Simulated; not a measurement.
Reactions of `[NH2][AlH][OH]`.

Calculated with an electronic-structure code (gas phase, PBE0-D4/def2-TZVP geometries, no zero-point term in ΔE). CCSD(T)/CBS adds triple-zeta CCSD(T) − MP2 to the extrapolated MP2 energy (def2 sets, frozen cores). This one scheme is used for every species. For Br outer-core shells are correlated without core-valence functions, which leaves a few kJ/mol of doubt a bond. Scalar relativity is left out up to krypton. One conformer a species, not always the lowest.

| reaction | CCSD(T)/CBS(def2) (kcal/mol) |
| --- | --- |
| `[NH2][AlH][OH]` + `COCOC` → `C[O][AlH][NH2]` + `COCO` | 4.9 |
| `[NH2][AlH][OH]` + `CNC` → `C[N](C)[AlH][NH2]` + H₂O | 12.1 |
| `[NH2][AlH][OH]` + `CCCOCC` → `[CH3][Al]([NH2])[OH]` + `CCOCC` | ? |
| `[NH2][AlH][OH]` + HBr → `[NH2][AlH][Br]` + H₂O | -8.5 |
| `[NH2][AlH][OH]` + HCl → `[NH2][AlH][Cl]` + H₂O | -8.3 |

Problem. Fill in the missing values. (An estimate is asked.)

Solution. The calculation gave: `[NH2][AlH][OH]` + `CCCOCC` → `[CH3][Al]([NH2])[OH]` + `CCOCC`: -10.6 kcal/mol.

Largest T1 diagnostic: 0.011, for `C[O][AlH][NH2]`.

Wall times of runs on species here: PBE0-D4/def2-TZVP vibrational analysis (11 runs), 0.8 s to 2.2 min each. They ran on 2 to 4 threads of various AMD EPYC, Arm Neoverse and Intel Xeon processors (where recorded). Some shared hosts; development build.
